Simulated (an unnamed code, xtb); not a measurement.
One start relaxed at several levels (xtb for GFN2-xTB, else the unnamed code in def2-TZVP with def2 ECPs; the unnamed code runs restricted): Ge2Te2, start arrangement: centred triangle, atoms in the order Ge-Te-Ge-Te.

```xyz
4

Ge     0.0000     0.0000     0.0000
Te    -0.1309     1.8246    -1.6748
Ge    -1.9742    -0.5423     1.4000
Te     2.1051    -1.2824     0.2748
```
Charge 0, spin multiplicity 1.

Bonds are judged by distance (1.2 times the sum of covalent radii, 1.32 for bridging hydrogen, 1.5 where pieces are held stiffly; atoms across a flat four-ring of two O, N, S or halogen bridges, and doubly bridged s-block atoms, are not joined).

```csv
level,first stationary point,lowering from it (kcal/mol),final structure,point group,Ge–Ge bonds (Å),Ge–Te bonds (Å),lowest mode (cm⁻¹),"rough cost (core-s, shared machine)"
GFN2-xTB,minimum,0.0,a twisted (dihedral 99°) chain Te–Ge–Ge–Te,C2,2.577,2.381,24,-
PBE0-D3(BJ),minimum,0.0,"planar, 4 bonds (1 Ge with 2 neighbours, 1 Ge with 3 neighbours, 1 Te with 1 neighbour, 1 Te with 2 neighbours)",Cs,2.449,2.361 to 2.630,58,400
```

Spin–orbit coupling is left out, which matters for heavy atoms. The multiplicity was held at 1; other spin states were not compared, and one may lie lower.
GFN2-xTB: Another start of this set ends 26.1 kcal/mol lower at this level (three-dimensional, 4 bonds (2 Ge with 2 neighbours, 2 Te with 2 neighbours); C2v).
GFN2-xTB: The run left the plane of its flat start without a push: numerical noise or an electronic solution of lower symmetry broke it.
PBE0-D3(BJ): Another start of this set ends 20.3 kcal/mol lower at this level (a puckered four-ring of alternating Ge and Te, with four equal Ge–Te bonds; C2v).
